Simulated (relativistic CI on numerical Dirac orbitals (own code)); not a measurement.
Radial Dirac CI calculation of Md II.

Command:

```sh
python run_levels.py task.json out
```

Input:

```
atom Md  Z=101  charge=1  electrons=100
nucleus A=258  rms_radius_fm=5.8921
hamiltonian dirac-coulomb  breit=off  qed=on  c_scale=1
orbitals kli  potential=per-configuration
slater_scale 1.2
correlation none
mixing on
grid step=0.0125 r_max=161.8
scf mixing=0.4 start=green max_iterations=150 tolerance=2e-08 node_fill=0.01
configurations
  [Rn] 5f13 7s
  [Rn] 5f14
  [Rn] 5f13 7p
  [Rn] 5f13 6d
  [Rn] 5f12 7s2
end
```

Output:

```
SCF 1: [Rn] 5f13 7s
 iter      energy (Ha)   residual   last orbital (Ha)
    1    -35748.368030   2.64e+00     -0.79907
    2    -35788.976789   1.06e+00     -0.50412
    3    -35791.848757   5.01e-01     -0.46271
    4    -35792.656151   1.14e-01     -0.44060
    5    -35792.675740   2.94e-02     -0.43537
    6    -35792.675297   3.01e-02     -0.43257
    7    -35792.680530   6.25e-04     -0.43428
    8    -35792.681390   6.67e-03     -0.43456
    9    -35792.680788   4.00e-04     -0.43411
   10    -35792.680754   6.72e-05     -0.43408
   11    -35792.680746   5.85e-07     -0.43407
   12    -35792.680746   2.42e-06     -0.43407
   13    -35792.680746   1.12e-07     -0.43407
   14    -35792.680746   6.71e-09     -0.43407
SCF 2: [Rn] 5f14
 iter      energy (Ha)   residual   last orbital (Ha)
    1    -35744.467088   2.75e+00     -2.53080
    2    -35788.936025   1.04e+00     -1.30931
    3    -35791.696201   5.22e-01     -1.21541
    4    -35792.569607   5.00e-02     -1.14644
    5    -35792.546591   1.01e-01     -1.12165
    6    -35792.575298   4.15e-02     -1.13334
    7    -35792.582932   8.13e-03     -1.14285
    8    -35792.584303   3.13e-03     -1.14630
    9    -35792.584012   1.45e-05     -1.14550
   10    -35792.584013   5.07e-06     -1.14550
   11    -35792.584014   7.69e-07     -1.14550
   12    -35792.584014   4.62e-07     -1.14550
   13    -35792.584014   2.34e-09     -1.14550
SCF 3: [Rn] 5f13 7p
 iter      energy (Ha)   residual   last orbital (Ha)
    1    -35748.511995   2.62e+00     -0.42240
      ... 27 steps not shown
SCF 5: [Rn] 5f12 7s2
 iter      energy (Ha)   residual   last orbital (Ha)
    1    -35751.732148   2.58e+00     -0.79907
    2    -35788.771036   1.07e+00     -0.52464
    3    -35791.798748   4.84e-01     -0.48852
    4    -35792.556622   1.13e-01     -0.48214
    5    -35792.576020   3.32e-02     -0.47731
    6    -35792.575414   2.42e-02     -0.47462
    7    -35792.580018   4.33e-03     -0.47702
    8    -35792.579988   3.32e-03     -0.47685
    9    -35792.579666   2.57e-04     -0.47657
   10    -35792.579639   1.37e-05     -0.47655
   11    -35792.579638   2.09e-07     -0.47655
   12    -35792.579638   8.22e-08     -0.47655
   13    -35792.579638   6.15e-09     -0.47655
orbital energies (Ha): 5d3/2 -5.8405  5d5/2 -5.2896  6s -2.6017  6p1/2 -1.7194  6p3/2 -1.1419  5f5/2 -0.5860  5f7/2 -0.5083  7s -0.4341
configuration averages (Ha): Dirac-Coulomb, Breit, QED
  5f13 7s                     -35792.680746    0.000000   38.143316
  5f14                        -35792.584014    0.000000   38.141653
  5f13 7p                     -35792.537129    0.000000   38.142637
  5f13 6d                     -35792.555230    0.000000   38.142500
  5f12 7s2                    -35792.579638    0.000000   38.145392
levels: no., configuration, term, J, E (cm-1), weight
   1 5f13 7s                3F*  4                0.0  0.99
   2 5f13 7s                1F*  3              765.8  0.53
   3 5f12 7s2               3H   6             5256.8  0.98
   4 5f12 7s2               3F   4            10590.2  0.60
   5 5f13 7s                3F*  2            16754.2  0.99
   6 5f13 7s                3F*  3            17311.5  0.52
   7 5f13 6d                3P*  2            19764.1  0.91
   8 5f12 7s2               3H   5            20933.0  1.00
   9 5f12 7s2               3F   2            24252.4  0.51
  10 5f13 6d                3H*  5            24565.9  0.54
  11 5f13 6d                3H*  6            25189.2  1.00
  12 5f12 7s2               3H   4            26138.8  0.41
  13 5f13 7p                3D   3            26843.3  0.70
  14 5f13 6d                3D*  3            27218.1  0.78
lowest total energy -35754.572629 Ha
end: converged
```

Against the reference input this run has: Breit term off, node fill of the KLI weights 0.01, Slater scale 1.2. The reference run ends at -35701.379841 Ha with Breit and QED terms.

With so few configurations and no correlation, terms lie too far apart (by 10 to 50 % or more near neutrality), their order can be wrong, and levels of other configurations are missing. Levels that differ in their count of f electrons can be misplaced by tens of thousands of cm⁻¹.

Run time about 0.68 s of CPU on one thread of Neoverse-V2 (shared host).
